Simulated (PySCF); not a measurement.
C5H9BO3.
Atom-mapped SMILES: `[CH3:1][O:2][CH2:3][B@@H-:4]1[O:5][CH:6]=[CH:7][CH:8]=[O+:9]1` (hydrogens: H10, H11, H12 on C1; H13, H14 on C3; H15 on B4; H16 on C6; H17 on C7; H18 on C8)
Bond orders are those of one Lewis drawing.

Computed by this run: PySCF 2.14.0, PBE0-D3(BJ)/def2-SVP geometry optimisation, gas phase; density fitting, grid level 1; the optimiser is geomeTRIC in internal coordinates, started from a GFN2-xTB structure with every atom displaced at random (about 0.01 Å).

The end geometry, which sets the zero of energy:
```
atom  x, y, z in Å
C1      2.4067    0.6312    0.6816
O2      1.1132    0.2720    0.3271
C3      1.0064   -0.3090   -0.9544
B4     -0.5244   -0.6412   -1.2676
O5     -1.3348    0.6633   -1.1692
C6     -1.8928    1.0197   -0.0879
C7     -2.0373    0.1926    1.0221
C8     -1.6312   -1.1288    0.8644
O9     -1.0615   -1.5791   -0.1757
H10     3.0914   -0.2416    0.7046
H11     2.3807    1.0775    1.6873
H12     2.8398    1.3744   -0.0192
H13     1.4073    0.3800   -1.7292
H14     1.6199   -1.2338   -1.0162
H15    -0.7373   -1.1467   -2.3515
H16    -2.3188    2.0347   -0.0918
H17    -2.5364    0.5331    1.9266
H18    -1.8417   -1.8779    1.6426
```

**Question.** These geometries come from the run, each turned onto the end geometry. Order them by energy, lowest first.
A.
```
atom  x, y, z in Å
C1      2.3979    0.6125    0.7002
O2      1.0671    0.2703    0.3374
C3      0.9715   -0.3118   -0.9680
B4     -0.5389   -0.6599   -1.3009
O5     -1.3470    0.6573   -1.2177
C6     -1.8564    1.0168   -0.1087
C7     -1.9665    0.1889    1.0068
C8     -1.5782   -1.1292    0.8416
O9     -1.0645   -1.6069   -0.1740
H10     3.0450   -0.2344    0.7106
H11     2.3192    1.0585    1.7081
H12     2.7921    1.3876    0.0102
H13     1.3753    0.4058   -1.7066
H14     1.6085   -1.2057   -0.9825
H15    -0.7757   -1.1672   -2.3488
H16    -2.2689    2.0354   -0.0760
H17    -2.4199    0.5525    1.9156
H18    -1.8114   -1.8501    1.6460
```
B.
```
atom  x, y, z in Å
C1      2.4382    0.6482    0.6580
O2      1.1400    0.2717    0.3557
C3      1.0161   -0.3128   -0.9226
B4     -0.5195   -0.6370   -1.2454
O5     -1.3223    0.6684   -1.1533
C6     -1.9020    1.0173   -0.0810
C7     -2.0789    0.1817    1.0171
C8     -1.6802   -1.1421    0.8611
O9     -1.0832   -1.5803   -0.1797
H10     3.1347   -0.2333    0.6642
H11     2.4569    1.0962    1.6602
H12     2.8457    1.3826   -0.0636
H13     1.4104    0.3778   -1.7016
H14     1.6352   -1.2350   -0.9889
H15    -0.7187   -1.1357   -2.3386
H16    -2.3187    2.0366   -0.0841
H17    -2.5950    0.5152    1.9156
H18    -1.9094   -1.8990    1.6203
```
C.
```
atom  x, y, z in Å
C1      2.3974    0.6328    0.6851
O2      1.1074    0.2664    0.3238
C3      1.0023   -0.3140   -0.9583
B4     -0.5274   -0.6434   -1.2690
O5     -1.3299    0.6667   -1.1701
C6     -1.8827    1.0276   -0.0887
C7     -2.0212    0.1903    1.0154
C8     -1.6257   -1.1348    0.8681
O9     -1.0637   -1.5820   -0.1764
H10     3.0882   -0.2313    0.7123
H11     2.3608    1.0794    1.6914
H12     2.8284    1.3796   -0.0142
H13     1.4027    0.3745   -1.7333
H14     1.6147   -1.2389   -1.0205
H15    -0.7410   -1.1457   -2.3537
H16    -2.3059    2.0436   -0.0879
H17    -2.5153    0.5326    1.9213
H18    -1.8398   -1.8829    1.6482
```

**Answer.** C (0.004 eV), B (0.012 eV), A (0.149 eV).

In the order of the answer:

```json
{"step": "3", "E above end (eV)": "0.004", "largest force (eV/Å)": "0.31", "rms force component (eV/Å)": "0.069", "rms distance from end (Å)": "0.012", "rms bond change (Å)": "0.001", "bond most changed (Å)": "C1–H10 -0.003"}
{"step": "1", "E above end (eV)": "0.012", "largest force (eV/Å)": "0.66", "rms force component (eV/Å)": "0.162", "rms distance from end (Å)": "0.044", "rms bond change (Å)": "0.005", "bond most changed (Å)": "C1–H10 +0.014"}
{"step": "0", "E above end (eV)": "0.149", "largest force (eV/Å)": "2.56", "rms force component (eV/Å)": "0.664", "rms distance from end (Å)": "0.055", "rms bond change (Å)": "0.019", "bond most changed (Å)": "C1–H10 -0.044"}
```

What follows is the cost of the whole optimisation. Time: 3.2 min; peak memory 0.79 GiB. Hardware: an Intel Xeon at 2.50 GHz with one thread, on a shared host.
